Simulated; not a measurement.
C2H8N, charge +1, singlet, geometry from GFN2-xTB; MP2/STO-3G.

This input is right and runs as meant.

The program was given this input:
Input:
```yaml
crystal:
  periodic: [false, false, false]
  atoms:
    - {symbol: C, position_ang: [1.24236279, -0.39750113, -0.00322907]}
    - {symbol: C, position_ang: [0.10487807, 0.60216964, 0.01031472]}
    - {symbol: N, position_ang: [-1.20786753, -0.12281767, -0.00534211]}
    - {symbol: H, position_ang: [2.18965049, 0.13332978, 0.00819683]}
    - {symbol: H, position_ang: [1.21540996, -1.04156893, 0.87213189]}
    - {symbol: H, position_ang: [1.22024591, -1.01206128, -0.89968502]}
    - {symbol: H, position_ang: [0.14835877, 1.25030737, -0.86574484]}
    - {symbol: H, position_ang: [0.14351839, 1.22077270, 0.90769459]}
    - {symbol: H, position_ang: [-1.27417674, -0.73835213, 0.81691315]}
    - {symbol: H, position_ang: [-1.26963260, -0.71062506, -0.84798726]}
    - {symbol: H, position_ang: [-2.00174661, 0.52991014, 0.00336156]}
basis:
  gaussian:
    orbitals: STO-3G
total_charge: 1
magnetization: {spin_polarized: false}
correlation: {method: mp2}
```

It converges to -133.20908 Eh.

Edit:
```diff
   gaussian:
-    orbitals: STO-3G
+    orbitals_basis: STO-3G
 total_charge: 1
```

**Question.** What does the program do after this edit?

**Answer.** A key is misspelt. The program stops before any SCF cycle: `Error: YAML parse error: error: line 17 column 5: unknown field 'orbitals_basis', expected one of orbitals, fitting, final_grid, nuclear_model, ghost_atoms, point_charges, symmetry_tolerance_ang, pivot_positions_ang, initial_orbitals, maximum_overlap, occupati`.

Edit:
```diff
 magnetization: {spin_polarized: false}
-correlation: {method: mp2}
+correlation: {method: "DLPNO-CCSD(T)"}
```

**Question.** What does the program do after this edit?

**Answer.** The method is typed in another program's spelling. The program stops before any SCF cycle: `Error: YAML parse error: error: line 20 column 23: unknown variant 'DLPNO-CCSD(T)', expected one of mp2, rpa, ccsd, ccsd_t, bccd, bccd_t, ccsdt, ccsdt_q, ccsdt_q_b, ccsdtq, fci, sc_nevpt2, fic_nevpt4_sd, fic_mrcisd_q, fic_mrcisd_q_relaxed`.

Edit:
Input:
```diff
   atoms:
-    - {symbol: C, position_ang: [1.24236279, -0.39750113, -0.00322907]}
-    - {symbol: C, position_ang: [0.10487807, 0.60216964, 0.01031472]}
-    - {symbol: N, position_ang: [-1.20786753, -0.12281767, -0.00534211]}
-    - {symbol: H, position_ang: [2.18965049, 0.13332978, 0.00819683]}
-    - {symbol: H, position_ang: [1.21540996, -1.04156893, 0.87213189]}
-    - {symbol: H, position_ang: [1.22024591, -1.01206128, -0.89968502]}
-    - {symbol: H, position_ang: [0.14835877, 1.25030737, -0.86574484]}
-    - {symbol: H, position_ang: [0.14351839, 1.22077270, 0.90769459]}
-    - {symbol: H, position_ang: [-1.27417674, -0.73835213, 0.81691315]}
-    - {symbol: H, position_ang: [-1.26963260, -0.71062506, -0.84798726]}
-    - {symbol: H, position_ang: [-2.00174661, 0.52991014, 0.00336156]}
+    - {symbol: C, position_ang: [2.34772542, -0.75116827, -0.00610206]}
+    - {symbol: C, position_ang: [0.19819083, 1.13793570, 0.01949200]}
+    - {symbol: N, position_ang: [-2.28253883, -0.23209176, -0.01009512]}
+    - {symbol: H, position_ang: [4.13783973, 0.25195677, 0.01548976]}
+    - {symbol: H, position_ang: [2.29679195, -1.96828002, 1.64809042]}
+    - {symbol: H, position_ang: [2.30593057, -1.91251864, -1.70015829]}
+    - {symbol: H, position_ang: [0.28035744, 2.36273850, -1.63602064]}
+    - {symbol: H, position_ang: [0.27121045, 2.30692606, 1.71529418]}
+    - {symbol: H, position_ang: [-2.40784507, -1.39528331, 1.54374212]}
+    - {symbol: H, position_ang: [-2.39925789, -1.34288674, -1.60246368]}
+    - {symbol: H, position_ang: [-3.78275286, 1.00138504, 0.00635243]}
 basis:
```

**Question.** What happens when this is run?

**Answer.** Coordinates in bohr were typed under position_ang. The run ends without an error, but with the wrong result: -131.47454 Eh against -133.20908 Eh for the correct input (1088.4 kcal/mol).

Edit:
```diff
 crystal:
-  periodic: [false, false, false]
+  periodic: [true, true, true]
   atoms:
```

**Question.** Predict the outcome of the edited job.

**Answer.** periodic was left true beside a Gaussian basis. The program stops before any SCF cycle: `Error: YAML parse error: error: line 2 column 3: crystal: missing field 'lattice' (a structure is typed as 'lattice' and 'atoms', a molecule's as 'atoms' in Å alone, or read from a run's directory, 'checkpoint')`.
